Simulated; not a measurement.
Problem. Species: the neptunium ion Np49+. Configuration: [Kr] 4d8. Calculated with a radial shooting solver on a logarithmic mesh with Libxc functionals: Dirac Kohn-Sham, BLYP, spin-unpolarised, spherical densities, finite nucleus; open shells fill j = l - 1/2 first; Fermi nuclear charge, rms radius 5.7436 fm. Some entries of the table are withheld. Estimate them.

| orbital | occ. | eigenvalue (eV) | r(max) (bohr) | <r^2> (bohr^2) |
|---|---|---|---|---|
| 1s1/2 | 2 | -121131.5 | 0.007972 | 0.0002542 |
| 2s1/2 | 2 | -24657.58 | 0.04778 | 0.003736 |
| 2p1/2 | 2 | -23894.74 | (1) | 0.002564 |
| 2p3/2 | 4 | -19854.66 | (2) | 0.003726 |
| 3s1/2 | 2 | (3) | 0.1345 | 0.02379 |
| 3p1/2 | 2 | -7638.286 | 0.1243 | (4) |
| 3p3/2 | 4 | -6686.735 | 0.1419 | (5) |
| 3d3/2 | 4 | -6141.588 | 0.1091 | 0.02025 |
| 3d5/2 | 6 | -5948.917 | 0.1137 | 0.02176 |
| 4s1/2 | 2 | -3544.442 | 0.2887 | 0.09763 |
| 4p1/2 | 2 | -3388.980 | 0.2831 | 0.09540 |
| 4p3/2 | 4 | -3087.881 | 0.3122 | 0.1142 |
| 4d3/2 | 4 | (6) | 0.2955 | (7) |
| 4d5/2 | 4 | (8) | 0.3033 | (9) |

Solution. 
(1) 2p1/2 r(max) (bohr): 0.03397
(2) 2p3/2 r(max) (bohr): 0.04303
(3) 3s1/2 eigenvalue (eV): -7984.013
(4) 3p1/2 <r^2> (bohr^2): 0.02130
(5) 3p3/2 <r^2> (bohr^2): 0.02709
(6) 4d3/2 eigenvalue (eV): -2846.044
(7) 4d3/2 <r^2> (bohr^2): 0.1068
(8) 4d5/2 eigenvalue (eV): -2785.598
(9) 4d5/2 <r^2> (bohr^2): 0.1120

Time and hardware: the run behind this took 0.1 s of wall time on one thread (processor not recorded).
